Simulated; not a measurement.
Program: an electronic-structure code.

Input file:

```yaml
crystal:
  periodic: [false, false, false]
  atoms:
    - { symbol: O, position_ang: [-1.175175, 0.581991, -0.408954] }
    - { symbol: Ga, position_ang: [0.467981, 0.175993, 0.17632] }
    - { symbol: S, position_ang: [1.049984, -1.954676, 0.318147] }
    - { symbol: H, position_ang: [-1.741551, -0.165594, -0.639978] }
    - { symbol: H, position_ang: [1.398771, 1.362296, 0.554474] }
magnetization:
  spin_polarized: true
  initial_magnetization: 1
basis:
  gaussian: { orbitals: def2-SVP }
hamiltonian:
  xc: b3lyp
neb:
  order_check: false
  images: 9
  f_tol: 0.05
  max_iterations: 8
  optimiser: fire
  climbing: immediate
  final_atoms:
    - { symbol: O, position_ang: [-1.175175, 0.581991, -0.408954] }
    - { symbol: Ga, position_ang: [0.467981, 0.175993, 0.17632] }
    - { symbol: S, position_ang: [1.049984, -1.954676, 0.318147] }
    - { symbol: H, position_ang: [-1.741551, -0.165594, -0.639978] }
    - { symbol: H, position_ang: [1.398771, 1.362296, 0.554474] }
  initial_path: idpp
```

Command:

```bash
$ dft run input.yaml --threads 2 --pin off --max-ram 3072MiB --backend cpu --events-out ev --progress --plain --runs-dir out
```

Task: Does this input run?

Result: The input was rejected before any iteration.

```
Error: invalid value for `neb.final_atoms`: is identical to crystal.atoms — the two endpoints must differ for a path to exist
```

Cost: the B3LYP/def2-SVP path search behind this (5 atoms in its input) lasted 0.03 s of wall time on 2 threads of Intel Xeon Platinum 8488C (Sapphire Rapids). The host was shared, so the time is rough. The program was a development build.
